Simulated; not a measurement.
A set of 12 reactions (group exchange), with CCSD(T)/CBS values in kJ/mol:

| reaction | ΔE |
| --- | --- |
| `C=[N][Al]1[CH2]C[O]1` + SiH₄ → `[SiH3][Al]1[CH2]C[O]1` + `C=N` | 58.5 |
| `CB[Se]C` + `C[SiH2]F` → `CBC[SiH2]F` + `C[SeH]` | 78.7 |
| `[SiH3]/C=[CH]/[GeH3]` + `BO[SiH3]` → `[SiH3]BO[SiH3]` + `C=[CH][GeH3]` | 23.1 |
| `C[BH][SnH2][Cl]` + `[GaH3]` → `C[BH][SnH2][GaH2]` + HCl | 30.4 |
| `F[SiH2][SbH][SeH]` + `[CH3][AlH][CH]=N` → `[CH3][AlH][C](=N)[SeH]` + `F[SiH2][SbH2]` | 70.6 |
| `OCO[SiH2][SiH3]` + `BS` → `[SiH3][SiH2]BS` + `OCO` | 69.8 |
| `COCOC` + `[AlH2][SiH3]` → `CO[CH2][AlH][SiH3]` + CH₃OH | -12.8 |
| `CC(C)[O][AlH][O]C(C)C` + CH₄ → `CC(C)[O][AlH2]` + `COC(C)C` | 236.5 |
| `C[BH][SnH2][Cl]` + `CC#CC` → `CBCC#CC` + `[Cl][SnH3]` | -3.6 |
| `F[SiH2][SbH][SeH]` + `[CH3][Ga]([F])[F]` → `[F][Ga]([F])[CH2][SeH]` + `F[SiH2][SbH2]` | 123.7 |
| `CB[Se]C` + GeH₄ → `C[Se][BH][GeH3]` + CH₄ | -7.4 |
| `C=C[SiH2]N[SiH3]` + `[OH][GeH2][SiH3]` → `[OH][GeH]([SiH3])[SiH3]` + `C=C[SiH2]N` | 38.2 |

Computed with an electronic-structure code on PBE0-D4/def2-TZVP structures; ΔE is electronic, products minus reactants. CCSD(T)/CBS is the MP2 limit (def2-TZVPP, def2-QZVPP) plus CCSD(T) − MP2 in def2-TZVPP, frozen cores. This one scheme is used for every species. Functionals use def2-TZVPP. B3LYP here is the variant with VWN-RPA as its local correlation; programs differ in this. def2 core potentials past Kr. For Ga, Ge, Sb, Se, Sn outer-core shells are correlated without core-valence functions, which leaves a few kJ/mol of doubt a bond. Scalar relativity is left out up to krypton. One conformer a species, not always the lowest.

Question: Give the mean, mean absolute and largest difference (level minus CCSD(T)/CBS, kJ/mol) for: r2SCAN-D4, B3LYP-D4, ωB97M-V, B2PLYP, PBE, r2SCAN, PBE0, B3LYP, SCS-MP2/def2-TZVPP, CCSD(T)/def2-TZVPP, HF/def2-QZVPP, HF/CBS(def2), MP2/CBS(def2), CCSD/CBS(def2). (Best estimate.)

Answer: Computed: 
| level | mean | mean absolute | largest |
| --- | --- | --- | --- |
| r2SCAN-D4 | -2.5 | 4.7 | -16.3 |
| B3LYP-D4 | 0.3 | 3.4 | 6.7 |
| ωB97M-V | 0.6 | 4.9 | 8.9 |
| B2PLYP | 1.9 | 3.9 | 8.5 |
| PBE | -8.5 | 9.2 | -18.4 |
| r2SCAN | -2.4 | 4.7 | -15.9 |
| PBE0 | -5.0 | 6.3 | -12.6 |
| B3LYP | 1.2 | 4.6 | 10.2 |
| SCS-MP2/def2-TZVPP | 2.7 | 6.3 | 11.2 |
| CCSD(T)/def2-TZVPP | -2.3 | 3.7 | -13.6 |
| HF/def2-QZVPP | 12.8 | 15.9 | 32.6 |
| HF/CBS(def2) | 13.0 | 16.0 | 32.9 |
| MP2/CBS(def2) | 3.5 | 4.9 | 11.7 |
| CCSD/CBS(def2) | 1.7 | 2.3 | 4.9 |

The largest T1 diagnostic in the set is 0.016, for `[SiH3][SiH2]BS` (customary mark 0.02).

CCSD(T)/CBS is a level of theory with its own doubt, and the functionals carry their triple-zeta basis error, so these figures describe this set and don't rank the functionals.

Wall times of runs on species here (2 to 24 atoms): PBE0-D4/def2-TZVPP single point (43 runs), 0.2 to 12 s each on 2 to 4 threads, plus one NVIDIA H100 GPU for 2 of the runs; B97M-V/def2-TZVPP single point (37 runs), 0.7 to 21 s each on 2 to 4 threads, plus one NVIDIA H100 GPU for 2 of the runs; MP2/def2-QZVPP single point (33 runs), 4.2 to 51 s each on 2 to 4 threads, plus one NVIDIA H100 GPU for 2 of the runs; PBE0-D4/def2-TZVP vibrational analysis (36 runs), 1.5 s to 5.3 min each on 2 to 4 threads, plus one NVIDIA H100 GPU for one of the runs. They ran on various AMD EPYC, Arm Neoverse and Intel Xeon processors (where recorded). Some hosts and some GPUs were shared with other jobs. The program was a development build.
